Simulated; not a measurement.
Basis sets compared for SnH2Me(vinyl) (C₃H₈Sn). Total charge 0; singlet. Geometry PBE-D4/def2-SVP. The program on 4 threads of Intel Xeon on a shared host; times are rough, and most runs start from earlier orbitals.

| atom | x (Å) | y (Å) | z (Å) |
| --- | --- | --- | --- |
| Sn1 | -0.666 | -0.659 | 0.279 |
| H2 | -2.193 | -1.253 | -0.292 |
| H3 | 0.234 | -1.955 | 0.999 |
| C4 | -1.013 | 0.923 | 1.728 |
| H5 | -1.612 | 0.537 | 2.575 |
| H6 | -1.562 | 1.757 | 1.249 |
| H7 | -0.044 | 1.299 | 2.108 |
| C8 | 0.509 | 0.078 | -1.373 |
| C9 | 1.731 | -0.400 | -1.672 |
| H10 | 0.088 | 0.891 | -1.994 |
| H11 | 2.204 | -1.212 | -1.091 |
| H12 | 2.325 | -0.007 | -2.517 |

In the def2 sets Sn takes a core potential; there is no spin–orbit coupling.

Binding counts from free atoms (Sn triplet, H doublet, C triplet) in the same basis, without a counterpoise term.

```tsv
level	functions	energy (Eh)	HOMO (eV)	LUMO (eV)	binding per atom (eV)	wall time
PBE-D4/def2-SVP	108	-333.1103	-6.45	-1.12	3.68	3 s
PBE0-D4/def2-SVP	108	-333.1442	-7.60	-0.13	3.64	4.4 s
```

Question: Estimate the rows for PBE-D4/def2-TZVP, PBE0-D4/def2-TZVP.

Answer: 
```
            level  functions  energy (Eh)  HOMO (eV)  LUMO (eV)  binding per atom (eV)  wall time
 PBE-D4/def2-TZVP        191    -333.2536      -6.55      -1.33                   3.67      6.6 s
PBE0-D4/def2-TZVP        191    -333.2827      -7.65      -0.34                   3.63      8.1 s
```
